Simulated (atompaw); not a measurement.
## PBE PAW (atompaw) dataset for Am, scalar-relativistic all-electron reference.

Am (Z = 95), PAW, made with atompaw 4.2.0.5 (PBE, scalar-relativistic). Core [Xe] 4f14 5d10 5f6, reference 6s2 6p6 6d1 7s1 7p0 (charge +1). Waves: 6s (bound): rc 2.45 bohr; 7s (bound): rc 2.10 bohr; 6p (bound): rc 2.65 bohr; 7p (bound, empty): rc 3.00 bohr; 6d (bound): rc 3.00 bohr; 6d channel at 0.1 Ry: rc 3.00 bohr. Local part: troulliermartins scheme with l = 3 at 1 Ry, radius 2.70 bohr. Core correction: smooth core density matched at 2.45 bohr. Augmentation charge: besselshape compensation charge, radius 2.60 bohr; PAW radius 3.00 bohr; waves and projectors: custom polynom2 7 10 vanderbiltortho.

Results:

```json
{
 "Cutoffs needed": "25 Ry and 60 Ry (the cutoffs (Ry, on a coarse ladder) from which the occupation-weighted sum of valence levels, in a spherical-Bessel basis at the reference potential, stays within 10 and 1 mRy of its value at 400 Ry)",
 "Ghost test": "ghost state, extra bound levels that the all-electron valence spectrum of the same l lacks: s at -26.0 eV; a true bound ghost makes a file unfit for plane-wave use (spherical-Bessel basis up to 400 Ry, 20 bohr box)",
 "Lowest eigenvalue of the overlap operator": "0.48 (s channel)",
 "Overlap eigenvalues printed by atompaw (projector basis)": "0.189, 1.71, 2.86, 14.8, 1.23e+04, 1.1e+09",
 "Share of each valence orbital outside the PAW sphere": "6s 0 %, 7s 68 %, 6p 3 %, 7p 91 %, 6d 38 %"
}
```

Generation and tests took about 24 s on one core of a shared server CPU.
